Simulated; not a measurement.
Species: the barium ion Ba3+. Configuration: [Kr] 4d9.5 5s2 5p5 5d0.5 (fractional occupations, a model configuration). Calculated with a radial shooting solver on a logarithmic mesh with Libxc functionals: scalar-relativistic Kohn-Sham, PW91, spin-polarised, spherical densities, point nucleus; open shells are filled with parallel spins first (spin-orbit coupling, left out, can overturn this in heavy ions).

Unscreened Slater integrals over Kohn-Sham orbitals (hartree). They are taken over the spin-up orbitals.

integral      value
F0(5d,5d)   0.37270
F2(5d,5d)   0.19886
F4(5d,5d)   0.13366
F0(5d,5p)   0.42030
F2(5d,5p)   0.20997
G1(5d,5p)   0.24613
G3(5d,5p)   0.15411
F0(5d,5s)   0.43543
G2(5d,5s)   0.15950
F0(5d,4d)   0.47987
F2(5d,4d)   0.10369
F4(5d,4d)  0.044985
G0(5d,4d)  0.023837
G2(5d,4d)  0.028752
G4(5d,4d)  0.023723
F0(5p,5p)   0.50069
F2(5p,5p)   0.27230
F0(5p,5s)   0.53065
G1(5p,5s)   0.35812
F0(5p,4d)   0.62096
F2(5p,4d)   0.18327
G1(5p,4d)  0.053730
G3(5p,4d)  0.052079
F0(5s,5s)   0.56881
F0(5s,4d)   0.69177
G2(5s,4d)  0.080078
F0(4d,4d)    1.1368
F2(4d,4d)   0.57911
F4(4d,4d)   0.38700

Derived for the open shells (J is the average intra-shell exchange parameter used in DFT+U). 4d: Racah B = F2/49 - 5 F4/441 = 0.007431 hartree, C = 35 F4/441 = 0.03071 hartree, C/B = 4.13, F4/F2 = 0.668, J = (F2 + F4)/14 = 0.06901 hartree. 5p: J = F2/5 = 0.05446 hartree. 5d: Racah B = F2/49 - 5 F4/441 = 0.002543 hartree, C = 35 F4/441 = 0.01061 hartree, C/B = 4.17, F4/F2 = 0.672, J = (F2 + F4)/14 = 0.02375 hartree.

Timing: the calculation behind this took 0.27 s (wall time) on one thread (processor not recorded).
